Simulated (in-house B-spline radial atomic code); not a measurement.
The francium ion Fr²⁺ is squeezed into an impenetrable sphere of radius R (the orbitals vanish at R). Computed with a radial B-spline atomic code at the basis-set limit: Dirac-Kohn-Sham LDA VWN5, spherical fractional occupations, Fermi nucleus of rms radius 5.6951 fm.

Energies in eV above the free ion in [Xe] 4f14 5d10 6s2 6p5:

| R (bohr) | highest level (eV) | [Xe] 4f14 5d10 6s2 6p5 | [Xe] 4f14 5d9 5f1 6s2 6p5 | [Xe] 4f14 5d10 6s2 6p4 6d1 |
| --- | --- | --- | --- | --- |
| 8.76 | -25.7 | 0.0001126 | 68.27 | 16.43 |
| 6.85 | -25.6 | 0.01055 | 68.35 | 16.59 |
| 5.19 | -25.3 | 0.4431 | 69.08 | 18.02 |
| 3.95 | -22.5 | 6.203 | 75.54 | 27.21 |
| 3.53 | -19.3 | 14.95 | 84.85 | 38.69 |
| 3.21 | -14.9 | 29.37 | 100 | 56.32 |
| 2.48 | 12.6 | 146.3 | 221.5 | 187.8 |
| 2.34 | 24.2 | 203.3 | 280.3 | 249.4 |
| 1.64 | 193 | 1273 | 1372 | 1357 |
| 1.35 | 420 | 3110 | 3230 | 3219 |

(1) Does [Xe] 4f14 5d9 5f1 6s2 6p5 fall below [Xe] 4f14 5d10 6s2 6p5 under compression?

(2) Does [Xe] 4f14 5d10 6s2 6p4 6d1 fall below [Xe] 4f14 5d10 6s2 6p5 under compression?

The highest level is first positive in the row R = 2.48 bohr, pushed up by confinement above the zero of the free ion's potential. Each configuration is held fixed and needn't be the lowest in the sphere.

Results:

(1) No, it stays above over the whole range.

(2) No, it stays above over the whole range.

Timing: 31 timed runs behind this took 0.8 to 1.6 s of wall time each (median 0.95 s), on one thread (processor not recorded).
